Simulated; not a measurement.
`C[SiH2][AlH][OH]` → `[CH2]` (triplet) + `[OH][AlH][SiH3]`  (formal loss of a carbene)

Gas-phase electronic energies from the program, PBE0-D4/def2-TZVP geometries. CCSD(T)/CBS is the MP2 limit (def2-TZVPP, def2-QZVPP) plus CCSD(T) − MP2 in def2-TZVPP, frozen cores. This one scheme is used for every species. DFT in def2-TZVPP. Triplets are unrestricted, without spin–orbit coupling. One conformer a species, not always the lowest.

`C[SiH2][AlH][OH]`:

Cartesian coordinates in Å:
```
C -0.640 -1.674 0.307
Si -0.328 0.026 1.048
Al 0.711 1.599 -0.517
O 0.942 1.005 -2.095
H 0.297 -2.131 -0.016
H -1.291 -1.599 -0.567
H -1.114 -2.337 1.035
H -1.618 0.604 1.536
H 0.534 -0.105 2.262
H 1.173 3.089 -0.198
H 1.334 1.524 -2.796
```

`[CH2]` (triplet):

Z-matrix (Å, degrees):
```
C
H 1 1.079
H 1 1.079 2 134.9
```

`[OH][AlH][SiH3]`:

Z-matrix (Å, degrees):
```
Si
Al 1 2.447
H 1 1.492 2 110.4
H 1 1.488 2 112.9 3 -120.8
H 1 1.492 2 110.7 3 118.0
O 2 1.698 1 116.2 3 114.7
H 2 1.590 1 124.9 3 -65.0
H 6 0.956 2 123.1 1 -179.6
```

```csv
level,ΔE (kcal/mol)
LDA (SPW92),129.3
PBE-D4,114.1
revPBE-D4,110.8
r2SCAN-D4,107.5
B97M-V,112.8
PBE,112.6
CAM-B3LYP,110.2
MP2/def2-TZVPP,113.2
```

**Question.** What does CCSD(T)/CBS give? (An estimate is asked.)

**Answer.** The calculation gave: +112.6 kcal/mol. The listed levels differ from it by 16.7, 1.5, -1.8, -5.1, 0.2, 0.0, -2.4, 0.6 kcal/mol.

Largest T1 diagnostic among the species: 0.014.

From BLYP to BHLYP (50 % exact exchange), in def2-TZVPP and without D4, ΔE moves by −1.4 kcal/mol. At CCSD(T), def2-SVP lies −6.9 kcal/mol from the extrapolated value and def2-TZVPP −3.1 kcal/mol. Leaving LDA and LC-ωPBE aside and taking each functional with its dispersion term where it has one, the values, not all of them listed here, spread over 8.1 kcal/mol, from r2SCAN0-D4 to ωB97X-V. LDA lies +16.6 kcal/mol from PBE without D4.

CCSD(T)/CBS has its own doubt, a few kJ/mol and more with outer-core shells, so smaller differences from it don't rank the levels.

Wall times of runs on species here (3 to 11 atoms): CCSD(T)/def2-SVP single point (3 runs), 0.46 to 3.5 s each; LC-wPBE/def2-TZVPP single point (3 runs), 0.55 to 3 s each; r2SCAN-D4/def2-TZVPP single point (3 runs), 0.91 to 4.4 s each; B97M-V/def2-TZVPP single point (3 runs), 1.1 to 8.5 s each; MP2/def2-QZVPP single point (2 runs), 13 to 22 s each; PBE0-D4/def2-TZVP vibrational analysis (3 runs), 1.9 s to 2.4 min each. They ran on 2 threads of various AMD EPYC, Arm Neoverse and Intel Xeon processors. The hosts were shared, and the program was a development build.
